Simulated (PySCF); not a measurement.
## Spin-orbit coupling and the second ionisation energy along the noble gases

Two-component X2C-1e calculated with PySCF 2.14: MP2 on generalised Hartree-Fock spinors (GMP2), with spin-orbit coupling off and on (screened by Boettger's factors); no Breit or QED terms. Values in eV; the references (NIST) lie between the lowest levels. Elements whose determinants are no pure J levels are left out.

```csv
element,configurations,spin-free,with spin-orbit,shift,reference
"Ne (x2c-QZVPPall-2c, 1s2 frozen)",[He] 2s2 2p5 → [He] 2s2 2p4,40.852,40.846,-0.005,40.963
"Ar (x2c-QZVPPall-2c, [Ne] frozen)",[Ne] 3s2 3p5 → [Ne] 3s2 3p4,27.462,27.451,-0.012,27.630
"Kr (x2c-QZVPPall-2c, [Ne] frozen)",[Ar] 3d10 4s2 4p5 → [Ar] 3d10 4s2 4p4,24.297,24.211,-0.086,24.360
"Xe (x2c-QZVPPall-2c, [Ar] 3d10 frozen)",[Kr] 4d10 5s2 5p5 → [Kr] 4d10 5s2 5p4,21.081,20.836,-0.245,20.975 (s)
"Rn (x2c-QZVPPall-2c, [Kr] 4d10 4f14 frozen)",[Xe] 4f14 5d10 6s2 6p5 → [Xe] 4f14 5d10 6s2 6p4,19.806,18.860,-0.946,18.99 ± 0.06 (t)
```

The largest shift is at Rn, -0.946 eV, where spin-orbit coupling lowers the species with fewer electrons by more than the one with more (starting occupations 6p1/2^2 6p3/2^3 and 6p1/2^2 6p3/2^2).

What remains against the references is mostly the basis and correlation beyond MP2. References marked (s) are semi-empirical, (t) theoretical.
